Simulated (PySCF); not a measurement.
Geometry (Å), X unknown:
```tsv
atom	x	y	z
X1	0.02	-0.03	0.01
P2	2.35	0.06	-0.19
H3	3.16	-1.01	0.26
H4	3.15	1.11	0.35
H5	2.89	0.12	-1.51
P6	-0.77	2.17	-0.03
H7	0.01	3.36	0.04
H8	-1.70	2.53	0.98
H9	-1.56	2.55	-1.14
C10	-0.53	-2.02	0.17
F11	-0.16	-2.67	1.28
F12	-0.34	-2.79	-0.91
C13	-1.68	-1.18	0.21
F14	-2.36	-1.06	1.36
F15	-2.53	-1.20	-0.83
```

Total charge 0, multiplicity 1, PBE0-D3(BJ)/def2-SVP geometry.

GIAO shieldings of the other atoms, PBE0, x2c-TZVPall-2c with free s on X and pcSseg-1 elsewhere, two-component X2C with screened spin–orbit coupling, gas phase (PySCF).

```csv
atoms,spin-free (ppm),with spin–orbit (ppm)
F11/F12/F14/F15,301.0,303.8
C10/C13,51.9,62.7
H3/H4/H5/H7/H8/H9,27.78,27.93
```

The difference holds spin–orbit coupling and the nuclei's own spin-dependent field terms, which count from fluorine on.

What is X, and roughly what is its own shielding with spin–orbit coupling?

## Answers

X is palladium (Pd); σ = 1813 ppm at X1. The compound is `F[C]1(F)=[C](F)(F)->[Pd]<-1(<-[PH3])<-[PH3]`, C$_{2}$H$_{6}$F$_{4}$P$_{2}$Pd.

Of two timed runs behind this (inputs of 15 atoms), the shorter took 98 s of wall time and the longer 5.8 min, on one thread of Intel Xeon 6975P-C. The hosts were shared with other jobs, which can slow a run.
